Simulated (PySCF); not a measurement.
The bridging unit E of a thiophene-heterole dimer is swapped. Isolated molecules, 0 K electronic values unless said otherwise. One relaxed conformer stands for each flexible species; it need not be the lowest. Strings in code marks are SMILES.

Excitations are Tamm–Dancoff values on a coarser integration grid. The basis has no diffuse functions, so Rydberg states are missing or too high.

A: E = B(C) (`CB1C=CC=C1c1cccs1` (C–C–C–S torsion 5°))
B: E = [Se] (`c1(-c2ccc[se]2)sccc1` (S–C–C–Se torsion 180°))
C: E = [Si](F)(F) (`[Si]1(F)(F)C=CC=C1c1cccs1` (Si–C–C–S torsion 180°))
D: E = S(=O)(=O) (`O=S1(=O)C=CC=C1c1cccs1` (S–C–C–S torsion 180°))
E: E = [NH] (`[nH]1cccc1-c1cccs1` (N–C–C–S torsion 0°))
F: E = [SnH2] (`C1=[CH][SnH2][C](c2cccs2)=C1` (Sn–C–C–S torsion 0°))

Order them by S1 excitation (TDA) (lowest first) at the level PBE-D3(BJ)/def2-TZVP // PBE0-D3(BJ)/def2-SVP run with PySCF.

A (1.95 eV), C (3.17 eV), D (3.28 eV), F (3.50 eV), B (3.88 eV), E (4.06 eV)
